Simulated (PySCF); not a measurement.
¹⁹F chemical shifts

PySCF 2.14.0 with density-fitted response routines calculation with σ from GIAO-PBE0/pcSseg-1 and GFN2-xTB structure; equivalent nuclei averaged, one conformer, no solvent, non-relativistic.

Shieldings were converted by a linear fit to measured shifts: ¹⁹F: δ = 146.13 − 0.903σ +14.6 on sp3 carbon (rms 6.0 ppm, 223 shifts, 7.0 ppm with the 5 outliers that the fit left out vs CFCl3, solution or neat liquid). A few per cent of atoms miss by over 2 rms, more outside the fitted compound classes.

(1) Give the ¹⁹F shifts of `O=C(F)c1ccc(C(=O)F)cc1`, `CS[SiH2]C(F)(F)F`, `C[C@@H]1C[C@H](F)[C@@H]2O[C@@H]21`.

(2) Order these by ¹⁹F shift, lowest first.
A. CCC1(C(=O)F)CC1
B. C#CC[C@@H](CF)OC
C. CC[C@H](O)C1=C(F)C1
D. Fc1cnccn1
E. FC(F)(F)SC[SiH3]
F. FC(F)(F)C[SiH2]S

Answers

(1) 
| compound | environment | δ (ppm) |
| --- | --- | --- |
| O=C(F)c1ccc(C(=O)F)cc1 | fluorine bonded to C (×2) | 11.2 |
| CS[SiH2]C(F)(F)F | fluorine of a CF3 group (×3) | -56.6 |
| C[C@@H]1C[C@H](F)[C@@H]2O[C@@H]21 | fluorine on an sp3 carbon | -201.4 |

(2) B (-210.5 ppm, fluorine on an sp3 carbon), C (-149.3 ppm, vinylic fluorine), D (-82.8 ppm, aryl fluorine), F (-57.7 ppm, fluorine of a CF3 group), E (-42.2 ppm, fluorine of an SCF3 group), A (8.3 ppm, fluorine bonded to C).

Time and hardware: 9 timed runs behind this (PBE0/pcSseg-1 NMR shielding; inputs of 10 to 17 atoms) took 12 to 60 s of wall time each (median 43 s), on one thread of various Arm Neoverse and Intel Xeon processors (where recorded). Some hosts were shared, so the times are rough.
